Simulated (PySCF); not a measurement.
# Correlation energy of U⁵⁹⁺ (uranium, charge +59)

[Ar] 3d10 4s2 4p3, high-spin 4S determinant. All numbers are calculated (PySCF 2.14, the non-relativistic Hamiltonian (point nucleus), in an even-tempered Gaussian basis (17 s from 9.2 bohr⁻², ratio 2.5; 11 p from 12 bohr⁻², ratio 2.5; 7 d from 21 bohr⁻², ratio 2.5; 4 f from 56 bohr⁻², ratio 2.7; 4 g from 84 bohr⁻², ratio 2.7)). Frozen: [Ne]; 23 electrons correlated; the 26 highest virtual orbitals of each spin left out.

MP2 pair energies summed by pair of shells (mhartree):

```json
{"pair": "3d-3d", "energy": "-407.16", "share (%)": "36.4"}
{"pair": "3p-3d", "energy": "-206.15", "share (%)": "18.4"}
{"pair": "4s-4p", "energy": "-118.92", "share (%)": "10.6"}
{"pair": "3d-4p", "energy": "-95.14", "share (%)": "8.5"}
{"pair": "3d-4s", "energy": "-55.82", "share (%)": "5.0"}
{"pair": "3p-3p", "energy": "-54.87", "share (%)": "4.9"}
{"pair": "3s-3d", "energy": "-41.72", "share (%)": "3.7"}
{"pair": "4p-4p", "energy": "-40.66", "share (%)": "3.6"}
{"pair": "3p-4p", "energy": "-27.77", "share (%)": "2.5"}
{"pair": "3s-3p", "energy": "-24.78", "share (%)": "2.2"}
{"pair": "3p-4s", "energy": "-20.18", "share (%)": "1.8"}
{"pair": "4s-4s", "energy": "-11.74", "share (%)": "1.0"}
{"pair": "3s-4p", "energy": "-5.91", "share (%)": "0.5"}
{"pair": "3s-3s", "energy": "-4.27", "share (%)": "0.4"}
{"pair": "3s-4s", "energy": "-3.73", "share (%)": "0.3"}
```

Total MP2 correlation energy: -1118.8 mhartree.

At this charge a non-relativistic calculation is a model, useful for the Z dependence of the correlation energy.

Spin-orbit coupling is strong in this species, so the high-spin LS determinant is a model state.
